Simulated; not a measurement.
CH5B2Cl (`BCBCl`). Charge 0, multiplicity 1.

```xyz
9

B    -0.140    1.317   -0.108
C    -0.622   -0.152    0.053
B     0.628   -1.065    0.123
Cl    1.005   -2.183   -1.169
H     0.553    1.812    0.734
H    -0.435    1.965   -1.069
H    -1.022   -0.192    1.080
H    -1.362   -0.470   -0.679
H     1.395   -1.032    1.035
```

Q: What are the harmonic wavenumbers in cm⁻¹ at PBE0-D4/def2-TZVP (finite differences of forces, unscaled)? (Best estimate.)

A: the program gave: 65, 156, 251, 330, 684, 692, 777, 870, 905, 1012, 1027, 1082, 1093, 1223, 1245, 1406, 2580, 2651, 2664, 2999, 3145.

Q: Is this a minimum?

A: Yes, all 21 modes are real.

Q: Give the ideal-gas thermochemistry at 298.15 K and 1 bar (rigid rotor, harmonic oscillator; point group C1, symmetry number 1).

A: Zero-point energy 160.6 kJ/mol; H(298) − E = 178.2 kJ/mol; entropy 316.1 J/(mol·K), of which translation 162.6, rotation 105.7, vibration 47.9; G(298) − E = 83.9 kJ/mol. Modes under 100 cm⁻¹ are hindered rotations or soft bends, so the harmonic entropy is rough.

Wall-clock times of runs on this molecule (9 atoms): PBE0-D4/def2-TZVP relaxation, 43 s; PBE0-D4/def2-TZVP vibrational analysis, 2 min. They ran on 2 threads of Arm Neoverse V1. The hosts were shared with other jobs. The program was a development build.
